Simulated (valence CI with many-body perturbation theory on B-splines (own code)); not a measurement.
# Cm XVI: magnetic and hyperfine properties of the levels

Level of theory: relativistic CI+MBPT: three valence electrons over a frozen Dirac-Fock core [Xe] 4f14 5d10, radial functions for each j: 7 s, 7 p, 7 d, 7 f, 4 g, 2 h, with the one-electron correlation potential Σ1 (screened to all orders), the two-electron term Σ2, the three-electron term Σ3, Breit, model QED; selected single and double excitations, second order for the rest, scaled by the run's own slope (own B-spline code, finite nucleus).

No measured levels were compared; by estimate terms of the open shell hold to a few per cent of their energy, and close levels can change places; configurations with another count of f electrons can be misplaced by thousands of cm⁻¹. The lowest computed level is not the ground level that NIST lists (2F°5/2, for many ions itself from theory).

A/g_I is the dipole constant over the nuclear g factor μ/I (μ in nuclear magnetons, uniformly magnetised nucleus), B/Q the quadrupole constant per barn. Both hold the static response of the core; the bare values leave it out. Large factors of s and p1/2 electrons are usually good to 5 to 10 %; those of open d and f shells near neutrality can be off by tens of per cent, and small factors of p3/2, d and f electrons come from cancelling terms and can be off by a factor of two or in sign, in half-filled shells by more. B is blank for J = 1/2, where it vanishes, and for nearly pure S terms. Energies count from the lowest level.

Levels are named by their leading jj configuration (3d3/2^4 stands for four electrons in 3d with j = 3/2), which in mixed levels can hold well under half, so a name can repeat and another be missing. Letters in brackets count levels of one name in rising energy.

| Level | E (cm⁻¹) | g | A/g_I (MHz) | A/g_I bare | B/Q (MHz/b) | B/Q bare |
| --- | --- | --- | --- | --- | --- | --- |
| (6s^2 6p1/2) J=1/2 | 0 | 0.665 | 150000 | 141000 |  |  |
| (5f5/2 6s^2) J=5/2 | 38827 | 0.856 | 1300 | 1500 | 2800 | 2070 |
| (5f7/2 6s^2) J=7/2 | 55226 | 1.142 | 919 | 1250 | 3340 | 2250 |
| (6s^2 6p3/2) J=3/2 | 181440 | 1.333 | 8230 | 7050 | 21000 | 19000 |
| (6s 6p1/2^2) J=1/2 | 218610 | 2.210 | 450000 | 422000 |  |  |
| (5f5/2 6s 6p1/2) J=5/2 [a] | 231500 | 0.722 | -25800 | -24000 | 1590 | 937 |
| (5f5/2 6s 6p1/2) J=7/2 | 244900 | 1.036 | 63000 | 59400 | -2810 | -3140 |
| (5f5/2 6s 6p1/2) J=3/2 | 248610 | 0.614 | -114000 | -107000 | -962 | -1070 |
| (5f5/2 6s 6p1/2) J=5/2 [b] | 250910 | 1.070 | 47200 | 44700 | 5510 | 4780 |
| (5f7/2 6s 6p1/2) J=7/2 [a] | 252810 | 1.231 | 40400 | 38500 | 588 | -153 |
| (5f7/2 6s 6p1/2) J=9/2 | 263740 | 1.199 | 64900 | 61400 | -5050 | -5330 |
| (5f7/2 6s 6p1/2) J=7/2 [b] | 271370 | 1.004 | -4080 | -3410 | 5700 | 4620 |
| (5f7/2 6s 6p1/2) J=5/2 | 271460 | 1.022 | -66900 | -62300 | -886 | -1380 |
| (5f5/2^2 6s) J=7/2 | 277710 | 0.714 | -42700 | -40100 | 2660 | 1960 |
| (5f5/2^2 6s) J=9/2 | 282490 | 0.979 | 30000 | 28400 | 2140 | 1480 |
| (5f5/2^2 6s) J=3/2 | 286990 | 0.447 | -87700 | -83000 | -557 | -441 |
| (5f5/2^2 6s) J=5/2 | 290600 | 1.042 | 50500 | 47600 | -601 | -483 |
| (5f5/2 5f7/2 6s) J=11/2 [a] | 292950 | 1.129 | 32900 | 31400 | 2870 | 1900 |
| (5f5/2 5f7/2 6s) J=7/2 [a] | 297720 | 1.214 | 39400 | 37600 | -333 | -337 |
| (5f5/2 5f7/2 6s) J=9/2 [a] | 299210 | 1.155 | 26600 | 25600 | 642 | 204 |
| (5f7/2^2 6s) J=13/2 | 302910 | 1.220 | 35000 | 33500 | 3610 | 2320 |
| (5f5/2 5f7/2 6s) J=9/2 [b] | 305060 | 1.034 | 8050 | 7920 | 1830 | 1280 |
| (5f5/2 5f7/2 6s) J=5/2 [a] | 308330 | 1.084 | 7210 | 7230 | -647 | -527 |
| (5f5/2 5f7/2 6s) J=7/2 [b] | 308650 | 0.941 | -31200 | -29000 | 424 | 183 |
| (5f5/2^2 6s) J=1/2 | 312990 | 2.595 | 322000 | 306000 |  |  |
| (5f5/2 5f7/2 6s) J=3/2 [a] | 315150 | 1.438 | 31200 | 30200 | 1340 | 908 |
| (5f5/2 5f7/2 6s) J=5/2 [b] | 316190 | 1.220 | 60700 | 57400 | -1440 | -1040 |
| (5f7/2^2 6s) J=9/2 | 317090 | 1.155 | 48600 | 45900 | 26.8 | -20.7 |
| (5f5/2 5f7/2 6s) J=11/2 [b] | 317450 | 1.032 | -26700 | -24500 | 4360 | 2930 |
| (5f5/2 5f7/2 6s) J=3/2 [b] | 321320 | 1.129 | 13000 | 12500 | -817 | -523 |
| (5f5/2 5f7/2 6s) J=13/2 | 325990 | 1.086 | 35400 | 33500 | 6150 | 4250 |
| (5f7/2^2 6s) J=7/2 | 326770 | 1.099 | -40200 | -37000 | -743 | -552 |
| (5f7/2^2 6s) J=11/2 | 328590 | 0.982 | -31700 | -29500 | 5090 | 3490 |
| (5f7/2^2 6s) J=5/2 | 332560 | 1.339 | 88700 | 83900 | -1970 | -1270 |
| (5f5/2 5f7/2 6s) J=1/2 | 333530 | 0.794 | -22400 | -22600 |  |  |
| (5f7/2^2 6s) J=3/2 | 343970 | 1.252 | -73600 | -67700 | -1820 | -1270 |
| (5f7/2^2 6s) J=1/2 | 369260 | 1.959 | 441000 | 414000 |  |  |
| (6s 6p1/2 6p3/2) J=3/2 [a] | 374310 | 1.653 | 98200 | 91300 | 17100 | 15500 |
| (6s 6p1/2 6p3/2) J=5/2 | 391930 | 1.345 | 123000 | 115000 | 10800 | 9700 |
| (6s 6p1/2 6p3/2) J=3/2 [b] | 411020 | 0.919 | -13100 | -12700 | 8940 | 8160 |

The calculation behind this took 2.3 min on one thread of Intel Xeon at 2.3 GHz. The host was shared with other jobs.
